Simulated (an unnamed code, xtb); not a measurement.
# Relative energy of two isomers of C5H10BFO

Structure I is `C[C@@H]1CO[C@@H](BF)C1`, a singlet and structure II is `F[C@@H]1CCBOCC1`, a singlet. Both are isolated molecules in the gas phase, relaxed with r2SCAN-D4/def2-SVP; each stands in its lowest conformer found.

I (Å):

```yaml
atoms:
  - { symbol: C, position_ang: [2.1103, -0.2949, -1.5063] }
  - { symbol: C, position_ang: [0.8142, 0.0831, -0.8048] }
  - { symbol: C, position_ang: [0.4805, 1.5792, -0.8448] }
  - { symbol: C, position_ang: [0.1134, 1.0620, 1.3258] }
  - { symbol: C, position_ang: [0.7984, -0.2097, 0.7154] }
  - { symbol: B, position_ang: [-0.9977, 0.5978, 2.3240] }
  - { symbol: F, position_ang: [-0.6264, 0.2198, 3.5437] }
  - { symbol: O, position_ang: [-0.4224, 1.7790, 0.2202] }
  - { symbol: H, position_ang: [2.0778, -0.0317, -2.5761] }
  - { symbol: H, position_ang: [2.9692, 0.2313, -1.0561] }
  - { symbol: H, position_ang: [2.3062, -1.3765, -1.4376] }
  - { symbol: H, position_ang: [-0.0281, -0.4562, -1.2730] }
  - { symbol: H, position_ang: [-0.0023, 1.9060, -1.7787] }
  - { symbol: H, position_ang: [1.4084, 2.1788, -0.6991] }
  - { symbol: H, position_ang: [0.8979, 1.6677, 1.8299] }
  - { symbol: H, position_ang: [-2.1657, 0.4850, 2.0297] }
  - { symbol: H, position_ang: [0.2499, -1.1436, 0.9293] }
  - { symbol: H, position_ang: [1.8147, -0.3352, 1.1216] }
```

II (Å):

```xyz
18

C    -0.1025   -0.2254    0.9070
C     0.7598   -0.1623   -0.3391
C     0.0712   -0.7250   -1.5968
C    -2.4254    0.1428   -0.1256
C    -1.3775    0.6021    0.8774
B    -1.0817    0.1861   -2.1796
F     0.6615    0.2237    1.9832
O    -2.1674    0.5590   -1.4627
H    -0.3650   -1.2832    1.1157
H     1.6841   -0.7235   -0.1201
H     1.0653    0.8885   -0.4933
H    -0.3446   -1.7266   -1.3601
H     0.8304   -0.8983   -2.3756
H    -1.0633    0.6216   -3.3115
H    -3.4019    0.5742    0.1411
H    -2.5343   -0.9582   -0.0933
H    -1.1294    1.6618    0.6900
H    -1.8176    0.5528    1.8878
```

Runs give these differences E(II) − E(I): GFN2-xTB −4.1 kcal/mol; HF/STO-3G −0.4 kcal/mol (at GFN2-xTB geometries); r2SCAN-D4/def2-SVP//GFN2-xTB −5.1 kcal/mol.

Estimate E(II) − E(I) at the level CCSD(T)/def2-SVP + ΔMP2/def2-TZVPP.

Calculated at CCSD(T)/def2-SVP + ΔMP2/def2-TZVPP: E(II) − E(I) = −2.5 kcal/mol, so structure II lies lower.

Level by level:

```json
{"level": "GFN2-xTB", "geometry": "GFN2-xTB", "E(II) − E(I) (kcal/mol)": "−4.1", "departure from the last row (kcal/mol)": "−1.5", "job, with rough time for the two": "optimisation"}
{"level": "HF/STO-3G", "geometry": "GFN2-xTB", "E(II) − E(I) (kcal/mol)": "−0.4", "departure from the last row (kcal/mol)": "+2.1", "job, with rough time for the two": "single point, 0.4 s"}
{"level": "r2SCAN-D4/def2-SVP//GFN2-xTB", "geometry": "GFN2-xTB", "E(II) − E(I) (kcal/mol)": "−5.1", "departure from the last row (kcal/mol)": "−2.6", "job, with rough time for the two": "single point, 4.5 s"}
{"level": "r2SCAN-D4/def2-SVP", "geometry": "r2SCAN-D4/def2-SVP", "E(II) − E(I) (kcal/mol)": "−5.4", "departure from the last row (kcal/mol)": "−2.9", "job, with rough time for the two": "optimisation, 2.1 min"}
{"level": "HF/def2-SVP", "geometry": "r2SCAN-D4/def2-SVP", "E(II) − E(I) (kcal/mol)": "−3.6", "departure from the last row (kcal/mol)": "−1.1", "job, with rough time for the two": "part of the CCSD(T) run"}
{"level": "MP2/def2-SVP", "geometry": "r2SCAN-D4/def2-SVP", "E(II) − E(I) (kcal/mol)": "−3.0", "departure from the last row (kcal/mol)": "−0.5", "job, with rough time for the two": "part of the CCSD(T) run"}
{"level": "CCSD(T)/def2-SVP", "geometry": "r2SCAN-D4/def2-SVP", "E(II) − E(I) (kcal/mol)": "−3.8", "departure from the last row (kcal/mol)": "−1.3", "job, with rough time for the two": "single point"}
{"level": "CCSD(T)/def2-SVP + ΔMP2/def2-TZVPP", "geometry": "r2SCAN-D4/def2-SVP", "E(II) − E(I) (kcal/mol)": "−2.5", "departure from the last row (kcal/mol)": "", "job, with rough time for the two": "single point, 2.4 min"}
```

As drawn, II has 1 C–F, 1 B–O in place of 1 C–O, 1 B–F. Structure I has a 5-membered ring, II a 7-membered ring.

HF/STO-3G finds them nearly level. The largest departure from CCSD(T)/def2-SVP + ΔMP2/def2-TZVPP is that of r2SCAN-D4/def2-SVP, 2.9 kcal/mol. The last row adds to CCSD(T) the change of the MP2 difference between the two basis sets, here +1.3 kcal/mol.

With thermal terms from frequencies at re-optimised GFN2-xTB minima (ideal gas, soft modes damped towards free rotors, one conformer each, 298.15 K, 1 atm): on the last row, ΔE + ΔZPE = −1.5, ΔH = −2.1, ΔG = −0.3 kcal/mol. In free energy the two are nearly level.

The correlated steps freeze 8 core orbitals. Codes used: unnamed code, xtb 6.7.1; the last row on 4 threads of Arm Neoverse V2 on a shared host.
